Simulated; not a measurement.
Values are calculated unless marked as measured or tabulated.
The bismuth ion Bi53+, 30 electrons, occupied as [Ar] 3d10 4f2 (not the ground configuration). Code: a radial shooting solver on a logarithmic mesh with Libxc functionals. Model: Dirac Kohn-Sham, LDA (Slater exchange, VWN5 correlation), spin-unpolarised, spherical densities, finite nucleus; open shells are shared between the two j in proportion to 2j + 1; Fermi nuclear charge, rms radius 5.5211 fm.

Spin-orbit splittings of the eigenvalues, e(l+1/2) - e(l-1/2), with zeta = 2 splitting/(2l+1) and mean radii in bohr:

shell  occ.  splitting (eV)  zeta (eV)  <r> j=l-1/2  <r> j=l+1/2
2p        6            2331       1554      0.05375      0.06273
3p        6           545.6      363.8       0.1582       0.1734
3d       10           118.1      47.24       0.1498       0.1545
4f        2           12.83      3.665       0.3059       0.3084

Timing: the calculation behind this took 0.11 s on one thread (processor not recorded).
